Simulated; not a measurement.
All-electron atom: neutral meitnerium in [Rn] 5f14 6d7 7s2 (a chosen configuration; the ground configuration is not known).

All-electron calculation, Dirac Kohn-Sham, PBEsol, spin-unpolarised, spherical densities, finite nucleus; open shells fill j = l - 1/2 first; Fermi nuclear charge, rms radius 6.02 fm (estimated from 0.836 A^(1/3) + 0.57 fm). Program: a radial shooting solver on a logarithmic mesh with Libxc functionals.

Energy parts (Ry):
total: -87880.8286
kinetic: 121737.6401
electron-nucleus: -239975.6499
Hartree: 31667.1948
exchange-correlation: -1310.0137

Orbitals (lengths in bohr, moments of r in powers of bohr; r(max) is where P^2 peaks):
| orbital | occ. | eigenvalue (Ry) | <r^4> | <r^2> | r(max) | small-component weight |
|---|---|---|---|---|---|---|
| 1s1/2 | 2 | -13062.70 | 7.442e-08 | 0.0001553 | 0.005679 | 1.92e-01 |
| 2s1/2 | 2 | -2618.427 | 9.100e-06 | 0.002215 | 0.03652 | 4.70e-02 |
| 2p1/2 | 2 | -2548.554 | 4.811e-06 | 0.001443 | 0.02425 | 4.76e-02 |
| 2p3/2 | 4 | -1865.674 | 0.00001329 | 0.002591 | 0.03572 | 3.67e-02 |
| 3s1/2 | 2 | -695.5567 | 0.0003264 | 0.01457 | 0.1047 | 1.65e-02 |
| 3p1/2 | 2 | -661.4878 | 0.0002647 | 0.01276 | 0.09547 | 1.66e-02 |
| 3p3/2 | 4 | -497.4587 | 0.0005505 | 0.01874 | 0.1178 | 1.33e-02 |
| 3d3/2 | 4 | -443.7739 | 0.0003332 | 0.01375 | 0.08923 | 1.32e-02 |
| 3d5/2 | 6 | -414.7629 | 0.0004026 | 0.01528 | 0.09477 | 1.25e-02 |
| 4s1/2 | 2 | -195.0104 | 0.006175 | 0.06569 | 0.2319 | 6.37e-03 |
| 4p1/2 | 2 | -178.4783 | 0.005980 | 0.06389 | 0.2262 | 6.29e-03 |
| 4p3/2 | 4 | -132.2755 | 0.01126 | 0.08827 | 0.2673 | 5.04e-03 |
| 4d3/2 | 4 | -106.4030 | 0.01079 | 0.08423 | 0.2534 | 4.81e-03 |
| 4d5/2 | 6 | -98.72186 | 0.01261 | 0.09128 | 0.2641 | 4.55e-03 |
| 4f5/2 | 6 | -64.69508 | 0.01060 | 0.07906 | 0.2168 | 4.20e-03 |
| 4f7/2 | 8 | -62.46182 | 0.01140 | 0.08218 | 0.2214 | 4.09e-03 |
| 5s1/2 | 2 | -48.75525 | 0.09197 | 0.2572 | 0.4639 | 2.37e-03 |
| 5p1/2 | 2 | -41.48768 | 0.1015 | 0.2682 | 0.4691 | 2.26e-03 |
| 5p3/2 | 4 | -28.55662 | 0.1921 | 0.3688 | 0.5476 | 1.75e-03 |
| 5d3/2 | 4 | -17.94383 | 0.2639 | 0.4232 | 0.5690 | 1.52e-03 |
| 5d5/2 | 6 | -16.08548 | 0.3129 | 0.4604 | 0.5918 | 1.41e-03 |
| 5f5/2 | 6 | -3.78103 | 0.8360 | 0.6920 | 0.6494 | 9.68e-04 |
| 5f7/2 | 8 | -3.41981 | 0.9350 | 0.7288 | 0.6628 | 9.26e-04 |
| 6s1/2 | 2 | -8.13017 | 1.779 | 1.122 | 0.9348 | 6.59e-04 |
| 6p1/2 | 2 | -5.64444 | 2.497 | 1.311 | 0.9882 | 5.66e-04 |
| 6p3/2 | 4 | -3.18765 | 5.889 | 1.989 | 1.190 | 3.76e-04 |
| 6d3/2 | 4 | -0.52104 | 33.97 | 4.248 | 1.488 | 1.84e-04 |
| 6d5/2 | 3 | -0.36064 | 53.59 | 5.194 | 1.591 | 1.53e-04 |
| 7s1/2 | 2 | -0.59023 | 109.3 | 8.289 | 2.286 | 8.55e-05 |
| 7p1/2 | 0 | -0.17923 | 442.1 | 15.52 | 2.838 | 4.44e-05 |

The highest occupied level is 6d5/2 at -4.907 eV. The electron density at the nucleus is 2.67e+07 e/bohr^3. The density falls to 0.001 e/bohr^3 at r = 4.54 bohr.

Time and hardware: the calculation behind this needed 0.23 s of wall time on one thread (processor not recorded).
